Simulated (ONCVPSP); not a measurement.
## Pseudopotentials across the periodic table

Generated with ld1.x 7.5 (TM, RRKJ, ultrasoft, PAW), atompaw 4.2 or ONCVPSP 4.0.1. The cutoff is in Ry: for ld1.x and atompaw files where the sum of valence levels is converged to 10 mRy in a Bessel basis, for ONCV files where the hardest occupied wave has 1 mHa per electron of residual kinetic energy. The error is the largest all-electron minus pseudo excitation energy over each file’s own test configurations (ionisations up to +4, promotions, holes and added fractions of an electron), all of which were solved. The labels leave out finer settings (local radius, basis sizes, second energies), which also bear on the numbers. Spin-polarised tests are not counted. The rows are a selection from randomly drawn settings: files with unsolved tests, undetermined cutoffs or missed reference levels are left out.

A true bound ghost makes a file unfit for plane-wave use even where its test errors are small: the radial tests pick states by their node count and pass the ghost by.

| element | potential | cutoff (Ry) | largest error (meV) | bound ghosts |
| --- | --- | --- | --- | --- |
| Be | ONCV, PBE, non-relativistic, rc 0.65/0.55/0.70 (spd), local smoothed, core correction no, reference 1s2 2s1.75, qcut 19.8/12.9/14, projectors 2/2/1 | 264 | +1.6 | none |
| Be | ONCV, PBE, scalar-relativistic, rc 0.90/0.90/0.90 (spd), local smoothed, core correction no, reference 1s2 2s1.5, qcut 10.8/8.1/9.2, projectors 3/3/2 | 171 | +1736 | p |
| N | ONCV, PBEsol, scalar-relativistic, rc 1.05/1.70 (sp), local smoothed, core correction yes, reference 2s2 2p3, qcut 5.6/9.3, projectors 2/3 | 153 | +778 | none |
| Cu | ONCV, PBEsol, scalar-relativistic, rc 0.75/0.90/1.45 (spd), local smoothed, core correction no, reference 3s2 3p6 3d9, qcut 7.5/12.8/10.4, projectors 2/3/2 | 615 | +58 | none |
| Se | ONCV, PBE, fully relativistic, rc 1.45/1.55/1.50 (spd), local smoothed, core correction yes, reference 4s2 4p2, qcut 5/6.1/5.9, projectors 2/1/2 | 25 | -259 | none |
| Sn | ONCV, PBE, scalar-relativistic, rc 2.00/2.45 (sp), local smoothed, core correction yes, reference 5s2 5p2, qcut 2.7/3.8, projectors 2/2 | 42 | -348 | s |
| Xe | ONCV, PBE, scalar-relativistic, rc 1.45/1.75/1.30 (spd), local smoothed, core correction yes, reference 4d10 5s2 5p6, qcut 4.4/3.9/10.4, projectors 1/2/1 | 98 | +21 | s |
| Po | ONCV, PBE, scalar-relativistic, rc 1.35/1.25/1.20 (spd), local smoothed, core correction yes, reference 5s2 5p6 5d10 6s2 6p2, qcut 8/13.7/6.7, projectors 2/2/3 | 113 | -22 | none |
| Bk | ONCV, PBE, scalar-relativistic, rc 2.60/2.05/2.20/1.65 (spdf), local smoothed, core correction yes, reference 5f9 6s2 6p6 7s1, qcut 3.9/5.4/5.1/10, projectors 2/1/1/1 | 83 | +95 | none |

Q: Fill in the row for Sb: ONCV, LDA (Perdew-Zunger), scalar-relativistic, rc 2.00/2.05/2.25 (spd), local smoothed, core correction yes, reference 5s1.5 5p3.5, qcut 3.2/3.3/3.8, projectors 2/2/1.

A: cutoff 34 Ry, largest error -50 meV, bound ghosts: s.

Time and hardware: 10 timed runs behind this needed 2.5 to 6.3 s of wall time each (median 3.7 s), on one thread (processor not recorded).
